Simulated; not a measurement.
The numbers below are computed, except where a source is named.
Md7+, 94 electrons, occupied as [Rn] 5f8. Level of theory: scalar-relativistic Kohn-Sham, PBE, spin-polarised, spherical densities, finite nucleus; open shells are filled with parallel spins first (spin-orbit coupling, left out, can overturn this in heavy ions); Fermi nuclear charge, rms radius 5.89 fm (estimated from 0.836 A^(1/3) + 0.57 fm) (a radial shooting solver on a logarithmic mesh with Libxc functionals).

Radial electron density D(r) = 4 pi r^2 rho(r):

r (bohr)   D(r) (e/bohr)   spin D(r)
0.0005743          18.70  -0.0000314
0.0007721          26.99  -0.0000448
0.001038           38.32  -0.0000627
0.001396           53.26  -0.0000855
0.001876           72.07   -0.000113
0.002523           94.14   -0.000142
0.003392           117.4   -0.000171
0.00456            137.7   -0.000194
0.006131           149.7   -0.000216
0.008243           149.1   -0.000264
0.01108            138.2   -0.000414
0.0149             130.5   -0.000796
0.02003            144.5    -0.00153
0.02693            180.6    -0.00249
0.03621            204.5    -0.00239
0.04868            184.8     0.00685
0.06545            162.0      0.0659
0.088              188.2       0.310
0.1183             192.3       0.970
0.1591             138.0        1.98
0.2139             139.8        2.29
0.2852             141.1       0.932
0.3835             77.27      0.0507
0.5156             53.83        3.29
0.6932             46.32        7.64
0.932              27.18        7.11
1.253              15.09        3.30
1.685              5.604       0.702
2.265             0.8619      0.0488
3.045            0.03985    0.000103
4.094          0.0003619  -0.0000172

D(r) has 4 maxima, at r = 0.00702, 0.0368, 0.104, 0.251 bohr, and minima at 0.0148, 0.0649, 0.181 bohr, inside which lie 1.81, 10.68, 30.18 electrons.

Timing: the calculation behind this needed 0.38 s of wall time on one thread (processor not recorded).
